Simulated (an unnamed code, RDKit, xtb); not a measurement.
System: phenylsilane, C6H8Si, net charge 0, singlet state. SMILES: [SiH3]c1ccccc1

Atoms: Si1, C2, C3, C4, C5, C6, C7, H8, H9, H10, H11, H12, H13, H14, H15. Bonds: Si1-C2, Si1-H8, Si1-H9, Si1-H10, C2-C3, C2-C7, C3-C4, C3-H11, C4-C5, C4-H12, C5-C6, C5-H13, C6-C7, C6-H14, C7-H15.

Optimised bond lengths (Å) and angles (degrees) at several levels: MMFF94 with RDKit; GFN1-xTB with xtb; B3LYP-D3(BJ)/def2-TZVP with the unnamed code.

| coordinate | MMFF94 | GFN1-xTB | B3LYP-D3(BJ)/def2-TZVP |
|---|---|---|---|
| Si1-C2 | 1.872 | 1.880 | 1.870 |
| Si1-H8 | 1.486 | 1.452 | 1.482 |
| Si1-H10 | 1.485 | 1.453 | 1.484 |
| C2-C3 | 1.407 | 1.409 | 1.399 |
| C3-C4 | 1.397 | 1.386 | 1.389 |
| C3-H11 | 1.089 | 1.087 | 1.084 |
| C4-C5 | 1.393 | 1.389 | 1.390 |
| C4-H12 | 1.087 | 1.085 | 1.083 |
| C2-Si1-H8 | 110.0 | 109.6 | 109.8 |
| C2-Si1-H10 | 109.9 | 110.7 | 111.3 |
| H8-Si1-H9 | 109.3 | 109.9 | 109.7 |
| H8-Si1-H10 | 108.8 | 108.5 | 108.1 |
| Si1-C2-C3 | 120.8 | 121.6 | 121.0 |
